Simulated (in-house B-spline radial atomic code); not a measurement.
A run on Nb- that did not converge. Method: scalar-relativistic (X2C) B3LYP, spin-polarised, spherical fractional occupations, exact exchange averaged over the configuration, Fermi nucleus of rms radius 4.324 fm; computed with a B-spline radial code for spherical atoms.

Command:
```bash
python run_scf.py task.json out
```
Settings (nuclear radius in fm, mass in u):
```
Z                41
configuration    [Kr] 4d4 5s2
hamiltonian      x2c
method           b3lyp
spin_polarised   True
nucleus          fermi
rms_radius       4.324
atomic_mass      92.90637
speed_of_light   137.035999084
exact_exchange   averaged over the configuration
```

First and last ten iterations of the last attempt (damped for 15 steps, keeping 80 % of the old Fock matrix, then DIIS):
```
 iter        energy (Eh)    residual
    1       -3816.299440    4.09e-01
    2       -3816.765696    1.98e-01
    3       -3818.103611    1.30e-01
    4       -3818.797041    9.01e-02
    5       -3819.147963    6.24e-02
    6       -3819.320372    4.05e-02
    7       -3819.401927    2.79e-02
    8       -3819.438809    1.92e-02
    9       -3819.454837    1.28e-02
   10       -3819.461749    8.86e-03
  111       -3819.468893    1.23e-05
  112       -3819.468893    1.84e-05
  113       -3819.468893    9.75e-06
  114       -3819.468893    9.70e-06
  115       -3819.468893    1.03e-05
  116       -3819.468893    1.02e-05
  117       -3819.468893    1.51e-05
  118       -3819.468893    1.01e-05
  119       -3819.468893    9.67e-06
  120       -3819.468893    9.66e-06
 not converged after 120 iterations
```

The smallest residual met was 4.5e-06; the threshold is about 4e-07. Over the last five steps the energy moves by less than 7e-08 hartree, but the orbitals didn't meet the threshold. Cost of the run: 7.9 s on 1 thread of Arm Neoverse N1 (shared host).
